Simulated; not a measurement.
Reaction (isomerisation): `[CH]1=N[CH2][GeH2]1` → `[GeH3][CH]1C=N1`

Program: an electronic-structure code. Geometries: PBE0-D4/def2-TZVP. ΔE: electronic, gas phase. CCSD(T)/CBS adds triple-zeta CCSD(T) − MP2 to the extrapolated MP2 energy (def2 sets, frozen cores). Functionals use def2-TZVPP. For Ge outer-core shells are correlated without core-valence functions, which leaves a few kJ/mol of doubt a bond. Scalar relativity is left out up to krypton.

CCSD(T)/CBS gives +20.1 kcal/mol.

Problem. Another level gave +20.1 kcal/mol. Which?
A. PBE-QIDH/def2-TZVPP
B. LDA (SPW92)/def2-TZVPP
C. revPBE-D4/def2-TZVPP
D. B97M-V/def2-TZVPP

Solution. A. PBE-QIDH 20.1, revPBE-D4 19.1, B97M-V 17.4, LDA (SPW92) 22.4 kcal/mol.

Largest T1 diagnostic among the species: 0.012.

At CCSD(T), def2-SVP lies −4.5 kcal/mol from the extrapolated value and def2-TZVPP −0.5 kcal/mol. From BLYP to BHLYP (50 % exact exchange), in def2-TZVPP and without D4, ΔE moves by +1.4 kcal/mol.

CCSD(T)/CBS has its own doubt, a few kJ/mol and more with outer-core shells, so smaller differences from it don't rank the levels.

Wall times of runs on species here (9 atoms): revPBE-D4/def2-TZVPP single point (2 runs), 1.1 to 2.8 s each; PBE0-D4/def2-TZVP vibrational analysis (2 runs), 68 s to 3 min each. They ran on 2 threads of AMD EPYC 9B45 or Arm Neoverse V1. The hosts were shared, so the times are rough. The program was a development build.
